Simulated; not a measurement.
All-electron atom: the europium ion Eu+ in [Kr] 4d10 4f7 5s2 5p5 6s1 5f1 (not the ground configuration).

Method: scalar-relativistic Kohn-Sham, B86b exchange with PBE correlation, spin-unpolarised, spherical densities, point nucleus; computed with a radial shooting solver on a logarithmic mesh with Libxc functionals.

Energy parts (eV):
| part | energy |
|---|---|
| total | -295070.46 |
| kinetic | 316150.20 |
| electron-nucleus | -718336.26 |
| Hartree | 113713.79 |
| exchange-correlation | -6598.19 |

Orbitals (lengths in bohr, moments of r in powers of bohr; r(90%) holds 90 % of the orbital's charge):
orbital  occ.  eigenvalue (eV)  r(90%)      <r>      <r^2>   <1/r>
1s          2        -48391.58  0.0403  0.02231  0.0006790   70.24
2s          2        -7958.898   0.147  0.09510    0.01068   16.28
2p          6        -7092.183   0.137  0.08389   0.008590   15.23
3s          2        -1762.760   0.366   0.2495    0.07113   5.965
3p          6        -1493.067   0.371   0.2480    0.07127   5.615
3d         10        -1132.748   0.352   0.2259    0.06000   5.328
4s          2        -361.8087   0.813   0.5662     0.3618   2.506
4p          6        -273.1568   0.872   0.5996     0.4089   2.304
4d         10        -149.6909   0.984   0.6546     0.4973   2.023
5s          2         -59.2502    1.96    1.366      2.094  0.9684
5p          5         -37.8246    2.31    1.586      2.846  0.8216
4f          7         -17.3912    1.61   0.9280      1.140   1.434
5d          0         -12.8634    3.64    2.375      6.575  0.5410
6s          1         -12.3012    4.96    3.457      13.39  0.3675
6p          0          -8.1572    6.25    4.308      20.88  0.2936
5f          1          -2.5349    11.6    7.910      70.62  0.1502

The highest occupied level is 5f at -2.535 eV. The configuration is held as typed, so some empty levels lie below it. Summed over all electrons, <r^2> = 119.8 bohr^2, which gives a Langevin (diamagnetic) susceptibility term of -94.9 x 10^-6 cm^3/mol.

Run on one thread of a shared host, so times are rough (Arm Neoverse V2): 0.18 s of CPU time, 0.18 s wall, 15 iterations on 2648 mesh points.
